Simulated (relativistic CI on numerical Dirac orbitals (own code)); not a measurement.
**Level scheme of Cn47+**

Calculated at this level of theory: Dirac-Coulomb-Breit CI, separate exchange-only KLI orbitals for each configuration, a model potential for QED, unscaled Slater integrals (own radial code, finite nucleus).

Configurations in the expansion (outside the closed core [Kr] 4d10): 4f14 5s2 5p3, 4f14 5s2 5p2 5d, 4f14 5s 5p4, 4f14 5s2 5p 5d2, 4f14 5p5, 4f14 5s2 5p2 5f, 4f14 5s 5p3 5d, 4f14 5s2 5p2 5g, 4f14 5s2 5p 5f2, 4f14 5s 5p3 5f, 4f14 5p3 5d2, 4f12 5s2 5p5, 4f14 5s2 5p 5d 5f, 4f14 5s 5p3 5g, 4f14 5s2 5p2 6s, 4f13 5s2 5p4. Levels of other configurations are missing.

The lowest level is 4f14 5s2 5p3 2P°_3/2, with 49 % of that term; Hund's rules for 4f14 5s2 5p3 give 4S° with J = 3/2, of which the calculation keeps J, while another term leads.

```tsv
No.	Configuration	Term	J	E (eV)	%	Landé g	jj configuration (%)
1	4f14 5s2 5p3	2P°	3/2	0.000	49	1.338	5p3/2 (100)
2	5p2(1S) 5d	2D	3/2	170.310	43	0.789	5p1/2^2 5d3/2 (100)
3	5p2(1S) 5d	2D	5/2	221.963	36	1.199	5p1/2^2 5d5/2 (99)
4	4f14 5s2 5p3	4S°	3/2	262.244	55	1.462	5p1/2 5p3/2^2 (100)
5	4f14 5s2 5p3	2D°	5/2	266.701	100	1.194	5p1/2 5p3/2^2 (100)
6	4f14 5s2 5p3	2P°	1/2	273.142	99	0.658	5p1/2 5p3/2^2 (99)
7	5s 5p4(3P)	4P	5/2	376.701	67	1.466	5s 5p3/2^2 (97)
8	5s 5p4(1S)	2S	1/2	391.311	63	2.029	5s 5p3/2^2 (96)
9	5s 5p4(3P)	2P	3/2	392.440	48	1.184	5s 5p3/2^2 (93)
10	5p2(1S) 5f	2F°	5/2	428.616	41	0.850	5p1/2^2 5f5/2 (99)
11	5p2(3P) 5d	4F	5/2	431.999	47	0.962	5p1/2 5p3/2 5d3/2 (99)
12	5p2(3P) 5d	4D	1/2	432.732	81	0.190	5p1/2 5p3/2 5d3/2 (99)
13	5p2(3P) 5d	4F	3/2	432.907	40	0.902	5p1/2 5p3/2 5d3/2 (99)
14	5p2(1D) 5d	2G	7/2	436.765	55	1.022	5p1/2 5p3/2 5d3/2 (99)
15	5p2(1S) 5f	2F°	7/2	443.560	37	1.140	5p1/2^2 5f7/2 (99)
16	5p2(3P) 5d	2D	5/2	449.235	38	1.153	5p1/2 5p3/2 5d3/2 (97)
17	5p2(1D) 5d	2D	3/2	450.350	38	1.188	5p1/2 5p3/2 5d3/2 (95)
18	5p2(1D) 5d	2P	1/2	451.465	39	1.684	5p1/2 5p3/2 5d3/2 (97)
19	5p2(3P) 5d	4D	7/2	476.002	49	1.310	5p1/2 5p3/2 5d5/2 (100)
20	5p2(1D) 5d	2G	9/2	480.944	65	1.184	5p1/2 5p3/2 5d5/2 (100)
21	5p2(3P) 5d	2P	3/2	483.201	47	1.334	5p1/2 5p3/2 5d5/2 (99)
22	5p2(3P) 5d	2F	5/2	484.584	37	1.117	5p1/2 5p3/2 5d5/2 (99)
23	5p2(3P) 5d	4P	5/2	494.435	39	1.292	5p1/2 5p3/2 5d5/2 (97)
24	5p2(1D) 5d	2F	7/2	495.196	66	1.135	5p1/2 5p3/2 5d5/2 (98)
25	5p2(3P) 5d	2D	3/2	496.881	61	0.938	5p1/2 5p3/2 5d5/2 (99)
26	5p2(3P) 5d	2P	1/2	498.528	55	1.225	5p1/2 5p3/2 5d5/2 (98)
27	4f14 5s2 5p3	2P°	3/2	536.115	50	1.320	5p3/2^3 (99)
28	5s 5p3(2P°)<3P°> 5d	4D°	5/2	543.928	29	1.250	5s 5p3/2 5d3/2 (98)
29	5s 5p3(2P°)<3P°> 5d	4P°	1/2	544.662	48	2.336	5s 5p3/2 5d3/2 (98)
30	5s 5p3(2P°)<3P°> 5d	4D°	3/2	544.700	29	1.259	5s 5p3/2 5d3/2 (98)
```

Energies count from the lowest computed level; ° marks odd parity. Percentages are summed over parent terms; the parents shown are those of the largest component, closed shells are left out there, and <> holds an intermediate term. Filled j subshells are mostly left out of the jj labels.

The mean weight of the leading LS term, summed over parents, in these 30 levels is 52 %, and that of the leading jj configuration (from the same eigenvectors) 98 %, so jj coupling describes them better and the LS labels are nominal.

At this charge energies of transitions that change n are usually good to better than 1 %, and those within a shell (Δn = 0) to a few per cent.

LS names give the leading component of a level, which can be under half, so a name can repeat, a term be missing and a line seem to break the LS rules.

Run time: the run behind this took 0.93 s (wall time) on one thread (processor not recorded).
